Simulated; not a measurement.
Values are calculated unless marked as measured or tabulated.
The platinum ion Pt43+, 35 electrons, occupied as [Ar] 3d9.5 4s2 4p5 5p0.5 (fractional occupations, a model configuration).

Level of theory: scalar-relativistic Kohn-Sham, LDA (Slater exchange, Perdew-Wang correlation), spin-polarised, spherical densities, finite nucleus; open shells are filled with parallel spins first (spin-orbit coupling, left out, can overturn this in heavy ions); Fermi nuclear charge, rms radius 5.427 fm (a radial shooting solver on a logarithmic mesh with Libxc functionals).

Energy parts (hartree):
total: -17127.8038
kinetic: 19231.9522
electron-nucleus: -39624.0446
Hartree: 3523.2414
exchange-correlation: -258.9529

Orbitals (lengths in bohr, moments of r in powers of bohr; r(90%) holds 90 % of the orbital's charge):
orbital  occ.  eigenvalue (hartree)  r(90%)
1s up       1             -2957.107  0.0313
1s down     1             -2957.052  0.0313
2s up       1             -584.0333   0.112
2s down     1             -583.9227   0.112
2p up       3             -517.0123   0.106
2p down     3             -516.9037   0.106
3s up       1             -193.4969   0.270
3s down     1             -193.3652   0.270
3p up       3             -173.8834   0.275
3p down     3             -173.7480   0.275
3d up       5             -153.3316   0.256
3d down   4.5             -153.1824   0.256
4s up       1             -90.43575   0.523
4s down     1             -90.25328   0.523
4p up       3             -83.08928   0.543
4p down     2             -82.90604   0.543
5p up     0.5             -48.79420   0.906
5p down     0             -48.58963   0.907

The highest occupied level is 5p up at -1327.8 eV. The spin density at the nucleus is -26.20 e/bohr^3 (1s -20.05, 2s -17.74, 3s 12.51, 4s -0.92). The electron density at the nucleus is 2.112e+06 e/bohr^3 (large components only). Spin moment in Bohr magnetons: 2. The density falls to 0.001 e/bohr^3 at r = 1.23 bohr.

Cost: the run behind this took 0.22 s (wall time) on one thread (processor not recorded).
